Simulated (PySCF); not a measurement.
Calculation: TPSSh-D3(BJ)/def2-TZVP // CAM-B3LYP-D3(BJ)/def2-TZVP in PySCF. Gas-phase values, no solvent. One relaxed conformer stands for a flexible species; it need not be the lowest. Delta-SCF ions had no search for a lower state. Excitations are Tamm–Dancoff values on a coarser integration grid. The basis has no diffuse functions, so Rydberg states are missing or too high.

Reference species (SMILES): `[H]/B=C/N=C` (neutral, multiplicity 1).

```
Property                                       Result
-------------------------------------------  --------
vertical ionisation energy (Delta-SCF)        8.48 eV
LUMO                                         -2.27 eV
S1–T1 gap (TDA)                               0.44 eV
brightest of the four lowest singlets (TDA)   5.52 eV
```

Changed species: `NC#CB`.

Problem. Give the shifts of the vertical ionisation energy (Delta-SCF), LUMO, S1–T1 gap (TDA) and brightest of the four lowest singlets (TDA).

Solution. the vertical ionisation energy (Delta-SCF) rises by 0.64 eV, to 9.12 eV; the LUMO rises by 0.77 eV, to -1.50 eV; the S1–T1 gap (TDA) rises by 0.61 eV, to 1.05 eV; the brightest of the four lowest singlets (TDA) drops by 0.08 eV, to 5.44 eV.
